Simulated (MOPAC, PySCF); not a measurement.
Al9N9 cluster started as three stacked hexagons, neutral singlet in the gas phase. The multiplicity was assumed; other spin states weren't computed. The geometry has D3h symmetry (within 0.05 Å) and had no frequency check at the DFT level, so a distortion to lower symmetry isn't ruled out.

Cartesian coordinates (Å):
```xyz
18

Al     1.6852    -0.0035     1.8061
N      0.9673     1.6628     1.9356
Al    -0.8355     1.4524     1.8147
N     -1.9197    -0.0028     1.9399
Al    -0.8362    -1.4582     1.8097
N      0.9664    -1.6699     1.9299
N      2.0349    -0.0005    -0.0050
Al     0.9581     1.6582     0.0005
N     -1.0168     1.7621     0.0055
Al    -1.9157     0.0005     0.0047
N     -1.0178    -1.7616    -0.0005
Al     0.9572    -1.6587    -0.0052
Al     1.6763     0.0027    -1.8144
N      0.9578     1.6694    -1.9346
Al    -0.8443     1.4586    -1.8056
N     -1.9291     0.0038    -1.9305
Al    -0.8451    -1.4520    -1.8106
N      0.9570    -1.6633    -1.9403
```
Charge 0, multiplicity 1.

All levels are single points at this geometry (PBE0-D3(BJ)/def2-SVP); Pople sets use spherical d functions. Orbital energies aren't observables, and empty levels follow the basis.

```tsv
level	HOMO (eV)	LUMO (eV)	gap (eV)	dipole (D)	vertical IE, Delta-SCF (eV)
B3LYP-D3(BJ)/def2-SVP in PySCF	-6.12	-2.67	3.45	0.00	7.60
PBE-D3(BJ)/def2-SVP in PySCF	-5.24	-3.27	1.98	0.00	–
ωB97X-D3(BJ)/def2-SVP in PySCF	-8.60	-0.53	8.07	0.00	8.21
B3LYP/6-31G* in PySCF	-6.14	-2.82	3.33	0.00	7.60
PBE/6-31G* in PySCF	-5.28	-3.42	1.86	0.00	–
HF/6-31G* in PySCF	-9.02	0.43	9.45	0.00	–
PM3 in MOPAC	-8.35	-2.50	5.85	0.00	–
PM6 in MOPAC	-5.93	2.11	8.03	0.00	–
PM7 in MOPAC	-8.39	2.39	10.78	0.00	–
```
